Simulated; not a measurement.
A set of 12 reactions (ligand exchange), with CCSD(T)/CBS values in kJ/mol:

```csv
reaction,ΔE
`CN[SiH](F)OC` + CH₃SH → `CO[SiH](F)SC` + CH₃NH₂,8.2
`O/[C]([GaH2])=N/[SiH3]` + `[SiH3][GaH][SH]` → `[SiH3][S][GaH][SiH3]` + `N=[C](O)[GaH2]`,2.1
`CNP` + `N=C(O)O` → `OC(O)=NP` + CH₃NH₂,-9.9
`C[BH][GeH3]` + `CN[SiH2]O` → `C[N]([GeH3])[SiH2]O` + `BC`,-14.3
`[SbH2][TeH]` + `CC(=N)O` → `C/C(O)=[N]\[SbH2]` + H₂Te,101.4
`CC(C)(C)[NH][In]([F])[F]` + CH₃NH₂ → `C[NH][In]([F])[F]` + `CC(C)(C)N`,12.6
`NC#C[SiH3]` + `[OH][GeH]([F])[SH]` → `[OH][GeH]([F])[S][SiH3]` + `C#CN`,-18.6
`[NH2][Mg][Cl]` + HBr → `[NH2][Mg][Br]` + HCl,-9.4
`[CH3][Ga]([CH3])[O][SiH3]` + `O=C(O)[SeH]` → `O=C([SeH])O[SiH3]` + `[CH3][Ga]([CH3])[OH]`,24.1
`CNP` + `O[SiH2]F` → `F[SiH2]OP` + CH₃NH₂,-7.8
`BC(Cl)BO` + `OBF` → `BOBF` + `OBCCl`,-97.9
`[BH2][SnH]([CH3])[SiH3]` + `N[SiH]([SiH3])S` → `BN[SiH]([SiH3])S` + `[CH3][SnH2][SiH3]`,-152.5
```

Computed with an electronic-structure code on PBE0-D4/def2-TZVP structures; ΔE is electronic, products minus reactants. CBS: MP2 limit from def2 TZ/QZ plus the TZ coupled-cluster correction, frozen cores. This one scheme is used for every species. Double bonds are as drawn, so ΔE can hold a change between cis and trans. DFT in def2-TZVPP. B3LYP here is the variant with VWN-RPA as its local correlation; programs differ in this. Elements past krypton have def2 core potentials. For Br, Ga, Ge, In, Mg, Sb, Se, Sn, Te outer-core shells are correlated without core-valence functions, which leaves a few kJ/mol of doubt a bond. Scalar relativity is left out up to krypton. One conformer a species, not always the lowest.

Q: Give the mean, mean absolute and largest difference (level minus CCSD(T)/CBS, kJ/mol) for: PBE-D4, r2SCAN-D4, PBE0-D4, B2PLYP, PBE, PBE0, B3LYP, HF/def2-TZVPP, MP2/def2-TZVPP, SCS-MP2/def2-TZVPP, CCSD/def2-TZVPP, HF/def2-QZVPP, HF/CBS(def2), MP2/CBS(def2). (Estimate.)

A: the program gave:
```
             level  mean  mean absolute  largest
            PBE-D4   1.3            4.5     13.5
         r2SCAN-D4   1.0            3.6      7.0
           PBE0-D4   1.3            3.9      9.7
            B2PLYP  -0.1            2.9      8.5
               PBE   2.1            5.4     18.7
              PBE0   1.9            4.8     14.3
             B3LYP   1.2            5.1     12.2
     HF/def2-TZVPP  -0.7            9.6    -21.0
    MP2/def2-TZVPP  -1.1            2.9    -10.5
SCS-MP2/def2-TZVPP  -1.5            3.8    -11.4
   CCSD/def2-TZVPP   0.0            3.2      6.4
     HF/def2-QZVPP  -0.9            9.8    -22.2
      HF/CBS(def2)  -0.9            9.9    -22.3
     MP2/CBS(def2)  -0.5            2.2     -6.9
```

The largest T1 diagnostic in the set is 0.016, for `C[NH][In]([F])[F]` (customary mark 0.02).

CCSD(T)/CBS is a level of theory with its own doubt, and the functionals carry their triple-zeta basis error, so these figures describe this set and don't rank the functionals.

Wall-clock times of runs on species here (2 to 18 atoms): PBE-D4/def2-TZVPP single point (44 runs), 0.25 to 7 s each on 2 to 4 threads, plus one NVIDIA H100 GPU for 5 of the runs; r2SCAN-D4/def2-TZVPP single point (44 runs), 0.6 to 9 s each on 2 to 4 threads, plus one NVIDIA H100 GPU for 5 of the runs; PBE0-D4/def2-TZVP relaxation (44 runs), 0.65 s to 2 min each on 2 to 4 threads, plus one NVIDIA H100 GPU for 5 of the runs; PBE0-D4/def2-TZVP vibrational analysis (35 runs), 1.5 s to 7.9 min each on 2 to 4 threads, plus one NVIDIA H100 GPU for 2 of the runs. They ran on various AMD EPYC, Arm Neoverse and Intel Xeon processors (where recorded). Some hosts and some GPUs were shared with other jobs. The program was a development build.
